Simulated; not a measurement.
Cost and result for the atomization energy of CH$_{2}$GeNO, SMILES `O=C=[N][GeH2]` radical (6 atoms, 5 bonds).

```xyz
6

O     2.2748   -1.5949    0.3248
C     1.2507   -1.0393    0.2769
N     0.1659   -0.5284    0.2440
Ge   -0.7451    1.0450    0.0213
H    -2.1393    0.7972    0.6320
H    -0.8069    1.3204   -1.4989
```

Total charge 0; spin multiplicity 2. Correlated methods include outer-core shells of Ge, which these sets cover unevenly. Scalar relativity is left out up to krypton. The structure was optimised at the PBE0-D4/def2-TZVP level. Program: an electronic-structure code. All runs use 4 threads of an Arm Neoverse V1 on a shared host. Times are those of one run each, without the atoms' runs, and a repeat can differ threefold. Electronic energies, without spin–orbit coupling; frozen cores. CCSD(T)/CBS adds CCSD(T) − MP2 in def2-TZVPP to the MP2 limit, and its time is that of the two runs behind it. T1 = 0.016; ⟨S²⟩ of the reference is 0.76. With those shells the extrapolation isn't a true limit. B3LYP takes the VWN-RPA correlation (the form of Gaussian; ORCA's B3LYP/G). HSE06 is the plane-wave form, built on full-range PBE exchange.

CCSD(T)/CBS is a level of theory with its own doubt, some kJ/mol a heavy atom from the limit and from the frozen cores, so smaller differences don't rank the functionals.

```csv
level,functions,wall time
revPBE-D4/def2-TZVPP,169,1.8 s
BLYP-D4/def2-TZVPP,169,1.8 s
PBE0-D4/def2-TZVPP,169,2.6 s
BHLYP-D4/def2-TZVPP,169,2.8 s
HSE06-D4/def2-TZVPP,169,3 s
B3LYP-D4/def2-TZVPP (with forces),169,3 s
B2PLYP/def2-TZVPP,169,4.1 s
r2SCAN-D4/def2-TZVPP (with forces),169,4.2 s
CCSD(T)/def2-SVP,84,7.5 s
ωB97M-V/def2-TZVPP (with forces),169,10 s
MP2/def2-QZVPP,320,23 s
CCSD(T)/def2-TZVPP,169,2.4 min
CCSD(T)/CBS(def2),–,2.8 min
```

Problem. What atomization energy does each give, and how far from CCSD(T)/CBS? (Best estimate.)

Solution. The calculation gave: 
```json
{"level": "revPBE-D4/def2-TZVPP", "atomization (kcal/mol)": "549.2", "difference from CCSD(T)/CBS": "13.5", "per bond": "2.7"}
{"level": "BLYP-D4/def2-TZVPP", "atomization (kcal/mol)": "552.9", "difference from CCSD(T)/CBS": "17.2", "per bond": "3.4"}
{"level": "PBE0-D4/def2-TZVPP", "atomization (kcal/mol)": "543.4", "difference from CCSD(T)/CBS": "7.7", "per bond": "1.5"}
{"level": "BHLYP-D4/def2-TZVPP", "atomization (kcal/mol)": "510.3", "difference from CCSD(T)/CBS": "-25.4", "per bond": "-5.1"}
{"level": "HSE06-D4/def2-TZVPP", "atomization (kcal/mol)": "544.1", "difference from CCSD(T)/CBS": "8.4", "per bond": "1.7"}
{"level": "B3LYP-D4/def2-TZVPP (with forces)", "atomization (kcal/mol)": "542.5", "difference from CCSD(T)/CBS": "6.8", "per bond": "1.4"}
{"level": "B2PLYP/def2-TZVPP", "atomization (kcal/mol)": "537.4", "difference from CCSD(T)/CBS": "1.7", "per bond": "0.3"}
{"level": "r2SCAN-D4/def2-TZVPP (with forces)", "atomization (kcal/mol)": "546.6", "difference from CCSD(T)/CBS": "10.9", "per bond": "2.2"}
{"level": "CCSD(T)/def2-SVP", "atomization (kcal/mol)": "502.3", "difference from CCSD(T)/CBS": "-33.4", "per bond": "-6.7"}
{"level": "ωB97M-V/def2-TZVPP (with forces)", "atomization (kcal/mol)": "539.9", "difference from CCSD(T)/CBS": "4.2", "per bond": "0.8"}
{"level": "MP2/def2-QZVPP", "atomization (kcal/mol)": "550.5", "difference from CCSD(T)/CBS": "14.8", "per bond": "3.0"}
{"level": "CCSD(T)/def2-TZVPP", "atomization (kcal/mol)": "520.5", "difference from CCSD(T)/CBS": "-15.2", "per bond": "-3.0"}
{"level": "CCSD(T)/CBS(def2)", "atomization (kcal/mol)": "535.7", "difference from CCSD(T)/CBS": "0.0", "per bond": "0.0"}
```

From BLYP to BHLYP (50 % exact exchange), in def2-TZVPP and without D4, the atomization energy moves by −40.1 kcal/mol: exact exchange takes away binding that semilocal exchange gives to molecules. The D4 term adds +4.2 kcal/mol with B3LYP and +2.2 kcal/mol with PBE0; it sums over pairs of atoms, weighted by their polarisabilities, and B3LYP, whose exchange is more repulsive, gets the larger term. In def2-TZVPP, CCSD(T) changes the Hartree–Fock value by +175.8 kcal/mol (the triples alone add +15.0 kcal/mol) and MP2 changes it by +196.7 kcal/mol; breaking electron pairs costs correlation energy, which Hartree–Fock lacks.

For some Ge, Se and Sn compounds the MP2-based and the directly extrapolated limit differ by 10 to 25 kJ/mol.
